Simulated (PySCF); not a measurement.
## J couplings in C₄H₉NO₂

Bonds (- single, = double, # triple, : aromatic): C1-C2, C2-C3, C2-C4, C2-N5, N5=O6, N5-O7. C1 carries H8, H9, H10; C3 carries H11, H12, H13; C4 carries H14, H15, H16. Formal charges: N5 +1, O7 -1.

Method: B3LYP/pcJ-1 (spin–dipole term only in couplings to heteroatoms)//PBE0-D3(BJ)/def2-SVP, PySCF 2.14.0 with density-fitted response routines; isolated molecule, single conformer, non-relativistic. Couplings are averaged over pairs made equivalent by symmetry, fast rotation or ring inversion, so a value needn't be that of the named pair in this geometry, while other rotamers aren't included; one pair stands for each set, and the list holds those of at least 0.8 Hz over up to four bonds, among pairs with at least one C or N or H atom (others weren't computed).

Isotopes: $^{13}$C, $^{1}$H, $^{15}$N, $^{17}$O. Couplings to quadrupolar nuclei such as 17O and 33S are rarely resolved in practice.

```tsv
pair	bonds	J (Hz)
C1, C2	1	39.2
C1, H8	1	?
C2, N5	1	?
N5, O6	1	-45.1
C1, C3	2	1.6
C2, O6	2	-1.0
C2, H8	2	?
H8, H9	2	-14.1
C1, H11	3	4.5
N5, H8	3	-2.8
```

**Question.** Estimate the withheld couplings, with signs.

**Answer.** 
- $^{1}J$(C1,H8) = 136.2 Hz (mean over equivalent pairs that range from 130.3 to 140.3 Hz in this conformer)
- $^{1}J$(C2,N5) = -6.5 Hz (bond length 1.537 Å)
- $^{2}J$(C2,H8) = -3.4 Hz (mean over equivalent pairs that range from -5.2 to 0.5 Hz in this conformer)

Time and hardware: the B3LYP/pcJ-1 indirect spin-spin coupling run behind this (16 atoms in its input) took 51 s of wall time on one thread of Intel Xeon 6975P-C, with a peak memory of 1.1 GiB. The host was shared with other jobs, which can slow a run.
